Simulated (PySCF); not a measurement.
Electron correlation in Rn (radon, neutral)

[Rn], closed-shell 1S. All numbers are calculated (PySCF 2.14, scalar relativity through the core potential, in aug-cc-pVQZ-PP with ECP60MDF). Frozen: 5s2 5p6 5d10; 8 electrons correlated.

| level | correlation energy (mhartree) |
| --- | --- |
| CCSD | -165.12 |
| (T) | -5.84 |
| CCSD(T) | -170.96 |

Diagnostics: T1 = 0.0036, D1 = 0.0090, largest double amplitude 0.028.

Question: Is a single reference adequate?

Answer: Yes, within this model without spin-orbit coupling: T1 lies below 0.03 and no double amplitude reaches 0.07.
